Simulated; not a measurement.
Geometry optimisation, RKS B3LYP/STO-3G.

input.yaml

```yaml
crystal:
  periodic: [false, false, false]
  atoms:
    - { symbol: C, position_ang: [0.3786, -2.6737, 0.3985] }
    - { symbol: C, position_ang: [0.2801, -1.5367, 1.1528] }
    - { symbol: O, position_ang: [0.4297, -0.2248, 0.7905] }
    - { symbol: C, position_ang: [0.8142, 0.068, -0.569] }
    - { symbol: S, position_ang: [0.962, 1.8268, -0.858] }
    - { symbol: Si, position_ang: [-0.9846, 2.6217, -0.3931] }
    - { symbol: H, position_ang: [0.5575, -2.6036, -0.6733] }
    - { symbol: H, position_ang: [0.2036, -3.5886, 0.8253] }
    - { symbol: H, position_ang: [0.0882, -1.575, 2.2614] }
    - { symbol: H, position_ang: [1.6782, -0.4302, -0.8348] }
    - { symbol: H, position_ang: [-0.0803, -0.3074, -1.1861] }
    - { symbol: H, position_ang: [-1.2518, 2.463, 1.0723] }
    - { symbol: H, position_ang: [-1.081, 4.0676, -0.7827] }
    - { symbol: H, position_ang: [-2.0073, 1.8635, -1.1751] }
basis:
  gaussian: { orbitals: STO-3G }
hamiltonian:
  xc: b3lyp
relax:
  f_tol: 0.02
  max_steps: 40
scf:
  lower_state_search: "off"
output:
  orbitals: {}
```

Command:

```bash
$ dft run input.yaml --threads 1 --pin off --max-ram 2048MiB --backend cpu --events-out ev --progress --plain --runs-dir out
```

Task: Where does it end, and by what steps?

Result: It converged. The force dipped under the threshold on the way, but the program's further checks kept it going. Limits of this set-up: minimal basis. After 12 steps the energy has fallen by 0.688 eV; H14 moved furthest, 0.24 Å.

```
step  energy less start (eV)  largest force component (eV/Å)  accepted
   0                  0.0000                           5.563       yes
   1                 -0.5918                           1.023       yes
   2                 -0.6755                           0.495       yes
   3                 -0.6837                           0.205       yes
   4                 -0.6860                           0.075       yes
   5                 -0.6864                           0.031       yes
   6                 -0.6865                           0.027       yes
   7                 -0.6868                           0.016       yes
   8                 -0.6871                           0.044       yes
   9                 -0.6873                           0.043       yes
  10                 -0.6875                           0.036       yes
  11                 -0.6877                           0.020       yes
  12                 -0.6877                           0.019       yes
```

```xyz
14
Properties=species:S:1:pos:R:3
C 0.350 -2.577 0.363
C 0.245 -1.494 1.155
O 0.419 -0.126 0.848
C 0.753 0.087 -0.587
S 1.012 1.869 -0.872
Si -0.959 2.540 -0.357
H 0.602 -2.530 -0.698
H 0.178 -3.570 0.784
H -0.010 -1.591 2.225
H 1.695 -0.444 -0.847
H -0.061 -0.334 -1.221
H -1.196 2.536 1.070
H -1.080 3.895 -0.842
H -1.959 1.710 -0.993
```

Whether the end is a true minimum wasn't checked by a vibrational analysis.

The run took 69 s on 1 thread of Arm Neoverse N1, on a shared host, peak memory 0.14 GiB.
